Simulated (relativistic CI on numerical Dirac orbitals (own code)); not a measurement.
Calculated at this level of theory: Dirac-Coulomb-Breit CI, orbitals from a KLI potential per configuration, a model potential for QED, unscaled Slater integrals (own radial code, finite nucleus).

The strongest absorption lines from the ground level of an ion, among the configurations computed and to levels below about 8070 eV (vacuum wavelength in Å, gf): 1.6249 (0.075), 2.0855 (0.00022), 4.7303 (1.8), 4.9024 (0.1).

Which ion is it?
A. Cf LXXXV
B. Sg XCIII
C. Sg XCI
D. Th LXXVII

B. Sg XCIII has 14 electrons and the ground level 3s²3p² ³P0; the strongest line goes to 3s²3p3d ³D°1. The pattern of lines fixes the number of electrons, and along that sequence the line energies rise steadily with the charge (about as its square where n changes within one kind of shell, about linearly where n is kept but much faster in heavy ions where fine structure, which grows about as Z⁴, sets the gap, and irregularly where shells cross), which fixes Z. Configurations outside the model, such as inner-shell arrays, can give stronger lines. At this charge energies of transitions that change n are usually good to better than 1 %, and those within a shell (Δn = 0) to a few per cent.

LS names give the leading component of a level, which can be under half, so a name can repeat, a term be missing and a line seem to break the LS rules.

Time and hardware: the calculation behind this took 0.51 s (wall time) on one thread (processor not recorded).
